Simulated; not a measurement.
PBE against B3LYP (VWN5) for H8O2Si3 (SMILES O[Si](O)([SiH3])[SiH3]), multiplicity 1. Each level is taken at its own relaxed geometries (where no basis is named, def2-TZVP; DFT functionals carry a dispersion term only where D3 is named).

The structure compared is the lowest at B3LYP (VWN5) among those that both levels reach and that pass the checks made (modes over 15 cm⁻¹, clear bonding, no singlet with degenerate open orbitals and, where defined, T1 under 0.022 for singlets or 0.03 for open shells and <S²> within 0.1 of the pure value). Its geometry at B3LYP (VWN5):

```xyz
13

O     -0.0573    -1.6693     1.1352
Si     0.1752    -0.5273    -0.0465
O      0.7455    -1.1750    -1.4639
Si     1.9127     0.8428     0.7503
Si    -1.8844     0.5664    -0.4737
H     -0.8360    -2.2321     1.1097
H      0.1439    -1.6324    -2.0576
H      3.1451     0.0499     0.9811
H      1.5059     1.4839     2.0257
H      2.2053     1.9126    -0.2360
H     -1.7388     1.6155    -1.5141
H     -2.4350     1.1913     0.7553
H     -2.8821    -0.4261    -0.9653
```
Charge 0, spin multiplicity 1.

```csv
quantity,PBE,B3LYP (VWN5),PBE − B3LYP (VWN5)
"O[Si](O)([SiH3])[SiH3] (C1) above O[Si](O)([SiH3])[SiH3] (Cs) [another conformation, H–O–Si–O torsions 54/158° against 78°] (kcal/mol)",0.2,0.2,0.0
"lost Si–H; formed O–H (bonds: 3 H–O, 5 H–Si, 2 O–Si, 2 Si–Si) (C1) above O[Si](O)([SiH3])[SiH3] (Cs) (kcal/mol)",51.9,59.4,-7.6
"lost O–H; formed O–H (bonds: 2 H–O, 6 H–Si, 2 O–Si, 2 Si–Si) (C1) above O[Si](O)([SiH3])[SiH3] (Cs) (kcal/mol)",43.0,47.2,-4.3
mean O–H bond (Å),0.970,0.961,+0.009
mean O–Si bond (Å),1.673,1.660,+0.013
mean Si–H bond (Å),1.498,1.485,+0.013
mean Si–Si bond (Å),2.360,2.361,-0.001
highest mode (cm⁻¹),3747,3852,-105
harmonic zero-point energy (kcal/mol),47.44,48.98,-1.54
```

Energy differences are electronic, without zero-point terms. The ab initio and DFT runs are restricted. Only some starts were tried; other isomers or loose complexes may lie lower. Modes are matched by rank, not by symmetry. 

B3LYP (VWN5) is itself an approximate functional, so these are differences between two approximations. Differences are taken before rounding.
Bonds are judged by distance (1.2 times the sum of covalent radii, 1.32 for bridging hydrogen, 1.5 where pieces are held stiffly; atoms across a flat four-ring of two O, N, S or halogen bridges, and doubly bridged s-block atoms, are not joined).
